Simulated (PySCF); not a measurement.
[PySCF 2.14: shieldings: GIAO PBE0/pcSseg-1; geometry from GFN2-xTB; no relativistic terms; no solvent model; averaged over atoms made equivalent by symmetry, fast rotation or ring inversion; one computed conformer]

Shifts are taken against calculated references (same method and geometry level): 1H (σref 31.72) and 13C (σref 186.93) vs TMS. Shifts are as computed. Against solution values, carbons near 30 ppm lie about +3 ppm off and those near 130 ppm about +5 ppm; carbons on Cl a further +6 ppm (rms about the fit 2.1 ppm; single classes can miss by 10 ppm). Of 1328 compounds with measured shifts, 309 miss one by over three times the rms of a fit or turn the order of signals round; such compounds aren't used in these exercises. Signals without a measured value on file couldn't be tested in this way; 1H shifts scatter by 0.2 ppm about their fit, and single ones miss by 0.5 ppm. Carbons bonded to Cl come out too deshielded. OH and NH positions are gas-phase values without hydrogen bonding to other molecules.

Q: Order these molecules by the shift of their most deshielded carbon, lowest δ first.
A. COC1COC1
B. FCC1=NC1
C. NCc1cccc(Cl)c1

A: A (80.9 ppm, sp3 CH2 bonded to O), C (155.3 ppm, substituted aromatic carbon), B (180.3 ppm, C=N carbon).

Q: Order these molecules by the shift of their most shielded carbon-bound hydrogen, lowest δ first.
A. CC#CC1=C(Cl)C1
B. COC1COC1
C. NCc1cccc(Cl)c1

A: A (1.70 ppm, hydrogen on a three-membered-ring carbon), B (3.35 ppm, hydrogen on a methyl carbon bonded to O), C (3.80 ppm, hydrogen on an sp3 CH2 bonded to N, on an aromatic ring).

Q: How many 13C and 1H signals does each give (equivalence by symmetry and fast rotation, but not about amide C–N or C=N bonds)? `NCc1cccc(Cl)c1`, `CC#CC1=C(Cl)C1`, `COC1COC1`, `FCC1=NC1`

A: NCc1cccc(Cl)c1: 7 C, 6 H; CC#CC1=C(Cl)C1: 6 C, 2 H; COC1COC1: 3 C, 4 H; FCC1=NC1: 3 C, 2 H.

Timing: 4 timed runs behind this (PBE0/pcSseg-1 NMR shielding; inputs of 9 to 17 atoms) took 10 to 30 s of wall time each, on one thread of various Arm Neoverse and Intel Xeon processors (where recorded). Some hosts were shared, so the times are rough.
